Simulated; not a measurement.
Excited configurations of the neptunium ion Np+: one electron is placed in a higher orbital outside [Rn] 5f5. The ground configuration is [Rn] 5f4 6d1 7s1. All-electron calculation, Dirac Kohn-Sham, PBEsol, spin-unpolarised, spherical densities, finite nucleus; open shells are shared between the two j in proportion to 2j + 1; Fermi nuclear charge, rms radius 5.7436 fm. Program: a radial shooting solver on a logarithmic mesh with Libxc functionals. Excitation = E - E(ground); binding = E(ion) - E, where the ion is the core of charge +2; n* = 2/sqrt(2 binding) in atomic units, and the quantum defect is n - n*. Eigenvalue and <r> are those of j = l + 1/2.

outer orbital,excitation (eV),binding (eV),n*,eigenvalue (eV),<r> (bohr)
6d,0.618,9.510,2.392,-6.000,3.260
6f,6.672,3.457,3.968,-2.460,8.915
7s,-1.362,11.491,2.176,-8.828,3.811
7p,2.372,7.757,2.649,-5.579,5.265
7d,5.629,4.500,3.478,-3.356,8.050
7f,7.809,2.320,4.844,-1.754,15.21

The Delta-SCF ionisation energy is 10.129 eV (NIST Atomic Spectra Database: 11.5 eV, semi-empirical). Self-interaction in the functional shifts the binding energies and quantum defects, so they are the method's values and not measured ones. Spin polarisation and multiplet splitting are left out, so open shells lie too high by an amount that depends on their filling. Sharing an open shell by 2j + 1 raises it above the true ground level by a part of the spin-orbit splitting, which enters the differences from NIST. A negative excitation energy means that this level of theory puts the configuration below the NIST ground configuration.

Beside tabulated values, note that spin-unpolarised runs miss the spin-polarisation part of the exchange energy of open shells.

Time and hardware: 8 timed runs behind this took 0.21 to 0.26 s of wall time each (median 0.23 s), on one thread (processor not recorded).
